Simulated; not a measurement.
Harmonic frequencies (cm⁻¹) at PBE0-D4/def2-TZVP from the program: 147, 197, 309, 372, 453, 478, 859, 1204, 1276, 2346, 2404, 3785.

Each molecule was computed in one conformer, which needn't be the lowest.

Which molecule is it?
A. `S[CH2][SbH2]`
B. `NC1=COC1`
C. `OC#C[SeH]`
D. `OC1=C[Se]1`

C.

Wall times of runs on species here: PBE0-D4/def2-TZVP vibrational analysis (4 runs), 66 s to 2.1 min each. They ran on 2 threads of various AMD EPYC and Arm Neoverse processors. Shared hosts; development build.
